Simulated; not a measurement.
Polarisabilities and homonuclear dispersion coefficients (atomic units). Level of theory: scalar-relativistic Kohn-Sham, PBE, spin-polarised, spherical densities, finite nucleus; open shells are filled with parallel spins first (spin-orbit coupling, left out, can overturn this in heavy ions); Fermi nuclear charge, rms radius of each element as measured or else 0.836 A^(1/3) + 0.57 fm (a radial shooting solver on a logarithmic mesh with Libxc functionals). Response by self-consistent Sternheimer equations with the Hartree and adiabatic LDA kernel, the relativistic mass of each level held fixed and spin-orbit coupling left out. For heavy and open-shell atoms this level of theory can miss by tens of per cent. "Uncoupled" leaves out the induced potential. Quadrupole and octupole values are given only where no p, d or f shell is open.

species,configuration,alpha1 (bohr^3),"alpha1, uncoupled",alpha2 (bohr^5),alpha3 (bohr^7),C6,C8,recommended alpha1
Rb,[Kr] 5s1,316.1,366.0,8633,306700,4606,710400,319.8 +/- 0.3
Al,[Ne] 3s2 3p1,66.70,96.61,-,-,584.2,-,57.8 +/- 1
Tl3+,[Xe] 4f14 5d10,5.369,8.665,21.15,81.66,31.48,458.8,-
Si2+,[Ne] 3s2,11.28,19.17,35.80,183.4,38.19,762.6,-
Ru,[Kr] 4d7 5s1,59.32,100.4,-,-,556.0,-,72 +/- 10
V,[Ar] 3d3 4s2,86.00,161.0,-,-,912.5,-,87 +/- 10
Hs,[Rn] 5f14 6d6 7s2,47.14,98.96,-,-,590.7,-,36 +/- 4
C2+,[He] 2s2,4.158,7.730,5.364,17.88,6.368,59.97,-
Hs+,[Rn] 5f14 6d5 7s2,28.38,55.53,-,-,304.9,-,-

Recommended values: Schwerdtfeger and Nagle, table of static dipole polarisabilities (2023 update), measured or computed.

Run times: 9 timed runs behind this needed 0.18 to 4.7 s of wall time each (median 1.3 s), on one thread (processor not recorded).
